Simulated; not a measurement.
Species: Pm. Configuration: [Xe] 4f5 6s2 (the NIST ground configuration). Method: scalar-relativistic Kohn-Sham, LDA (Slater exchange, Perdew-Wang correlation), spin-unpolarised, spherical densities, finite nucleus; Fermi nuclear charge, rms radius 4.962 fm; computed with a radial shooting solver on a logarithmic mesh with Libxc functionals.

Normalised radial functions P(r) = r R(r), r in bohr:

r,5s,4f
0.001785,0.0612,0.0000
0.002078,0.0688,0.0000
0.002419,0.0770,0.0000
0.002839,0.0863,0.0000
0.003305,0.0957,0.0000
0.003848,0.1055,0.0000
0.004516,0.1161,0.0000
0.005257,0.1260,0.0000
0.006169,0.1358,0.0000
0.007182,0.1439,0.0000
0.008361,0.1502,0.0000
0.009811,0.1537,0.0000
0.01142,0.1530,0.0000
0.0133,0.1471,0.0001
0.0156,0.1338,0.0001
0.01817,0.1131,0.0002
0.02115,0.0835,0.0003
0.02482,0.0422,0.0006
0.02889,-0.0061,0.0010
0.03363,-0.0613,0.0017
0.03947,-0.1228,0.0029
0.04595,-0.1781,0.0049
0.05349,-0.2221,0.0082
0.06277,-0.2455,0.0136
0.07308,-0.2359,0.0219
0.08508,-0.1876,0.0345
0.09984,-0.0934,0.0546
0.1162,0.0294,0.0825
0.1364,0.1725,0.1242
0.1588,0.2906,0.1784
0.1848,0.3552,0.2491
0.2169,0.3320,0.3423
0.2525,0.2095,0.4475
0.294,0.0048,0.5645
0.345,-0.2467,0.6917
0.4016,-0.4453,0.8046
0.4676,-0.5305,0.8970
0.5487,-0.4474,0.9596
0.6388,-0.2067,0.9789
0.7436,0.1376,0.9583
0.8727,0.5185,0.8986
1.016,0.8074,0.8144
1.183,0.9647,0.7132
1.388,0.9702,0.5990
1.616,0.8498,0.4917
1.881,0.6591,0.3919
2.207,0.4438,0.2997
2.57,0.2691,0.2261
3.016,0.1383,0.1638
3.511,0.0637,0.1178
4.087,0.0251,0.0828
4.796,0.0078,0.0553
5.583,0.0021,0.0362
6.5,0.0004,0.0226
7.628,0.0001,0.0128
8.88,0.0000,0.0069
10.34,0.0000,0.0034
12.13,0.0000,0.0014
14.12,0.0000,0.0006

5s: eigenvalue -41.986 eV, 4 radial nodes at r = 0.0284, 0.112, 0.295, 0.702 bohr, <r> = 1.44 bohr, 90 % of the charge inside 2.08 bohr. 4f: eigenvalue -2.348 eV, 0 radial nodes, <r> = 1.07 bohr, 90 % of the charge inside 1.89 bohr.

Timing: the calculation behind this took 0.13 s of wall time on one thread of Arm Neoverse V2. The host was shared with other jobs.
